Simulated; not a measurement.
The numbers below are computed, except where a source is named.
Ionisation of neutral fermium, [Rn] 5f12 7s2, to [Rn] 5f12 7s1 as the strength of local exchange is varied. Level of theory: scalar-relativistic Kohn-Sham, Slater X-alpha exchange (alpha = 2/3 is LDA exchange), no correlation, spin-polarised, spherical densities, point nucleus; open shells are filled with parallel spins first (spin-orbit coupling, left out, can overturn this in heavy ions) (a radial shooting solver on a logarithmic mesh with Libxc functionals).

alpha  E(Fm) (hartree)  exchange (hartree)  IE (eV)  -e of the level emptied (eV)  <r> of it (bohr)
0.616      -34665.9190           -483.0928    5.458                    3.112 (7s)             3.986
0.648      -34691.2709           -508.5879    5.600                    3.257 (7s)             3.950
0.667      -34706.3330           -523.7440    5.686                    3.345 (7s)             3.928
0.963      -34941.8887           -761.6301    7.132                    4.858 (7s)             3.621
0.988      -34961.8612           -781.8738    7.262                    4.997 (7s)             3.598
1.021      -34988.2434           -808.6315    7.437                    5.184 (7s)             3.567

NIST Atomic Spectra Database: 6.5 +/- 0.07 eV (semi-empirical). The Delta-SCF value meets it near alpha = 0.83. Open shells are spherical and high-spin; term and fine-structure splittings are not resolved. Spin-orbit splitting is averaged out at the scalar-relativistic level.

Run times: 12 timed runs behind this took 0.32 to 0.37 s of wall time each (median 0.33 s), on one thread (processor not recorded).
